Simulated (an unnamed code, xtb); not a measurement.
One start relaxed at several levels (xtb for GFN2-xTB, else the unnamed code in def2-TZVP; the unnamed code runs unrestricted): [GeBr2]+ (intended: bonds Ge1–Br2, Ge1–Br3), all coordinates scaled by 0.88.

```xyz
3

Ge     0.2729     0.5785     0.6089
Br     1.0798     0.1374    -1.2548
Br    -1.3526    -0.7158     0.6459
```
Charge +1, spin multiplicity 2.

Bonds are judged by distance (1.2 times the sum of covalent radii, 1.32 for bridging hydrogen, 1.5 where pieces are held stiffly; atoms across a flat four-ring of two O, N, S or halogen bridges, and doubly bridged s-block atoms, are not joined).

The multiplicity alone is fixed; the levels may sit in different spatial states.

```csv
level,first stationary point,lowering from it (kcal/mol),final structure,point group,Br–Ge bonds (Å),lowest mode (cm⁻¹),"rough cost (core-s, shared machine)"
GFN2-xTB,minimum,0.0,same bonds,C2v,2.353,48,-
PBE,minimum,0.0,same bonds,C2v,2.266,82,100
PBE0,minimum,0.0,same bonds,C2v,2.233,90,200
```

GFN2-xTB: This xTB method has no spin polarisation; the multiplicity only sets the occupations.
PBE: At the end point <S²> = 0.75.
PBE0: At the end point <S²> = 0.76.
